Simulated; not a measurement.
Correlation energies from several functionals, in hartree. Species: Al6+ [He] 2s2 2p3; Hg [Hg]; Cd2+ [Kr] 4d10; Og [Rn] 5f14 6d10 7s2 7p6. All-electron calculation, non-relativistic Kohn-Sham, r2SCAN, spin-polarised, spherical densities, point nucleus; meta-GGA in the generalised Kohn-Sham scheme. Program: a radial shooting solver on a logarithmic mesh with Libxc functionals. Every spin shell is full or empty, so the densities are truly spherical. Functionals are evaluated on that one density, not self-consistently.

| functional | Al6+ | Hg | Cd2+ | Og |
|---|---|---|---|---|
| PW92 | -0.56695 | -8.3229 | -4.4738 | -12.885 |
| VWN5 | -0.57009 | -8.3567 | -4.4937 | -12.933 |
| Chachiyo | -0.54880 | -8.2312 | -4.4149 | -12.760 |
| PBE | -0.20862 | -4.9051 | -2.4946 | -7.8600 |
| LYP | -0.24407 | -4.3445 | -2.3670 | -6.5797 |
| P86 | -0.24598 | -5.5126 | -2.8181 | -8.7862 |
| PW91 | -0.24116 | -5.2599 | -2.6951 | -8.3917 |
| AM05 | -0.50776 | -7.8417 | -4.1684 | -12.235 |
| TPSS | -0.21420 | -4.9037 | -2.4964 | -7.8543 |
| SCAN | -0.21182 | -4.9423 | -2.4743 | -7.9012 |
| r2SCAN | -0.21353 | -4.9575 | -2.4871 | -7.9053 |
| Tao-Mo | -0.18208 | -4.7954 | -2.4093 | -7.7231 |

Run times: 4 timed runs behind this took 0.09 to 0.31 s of wall time each, on one thread (processor not recorded).
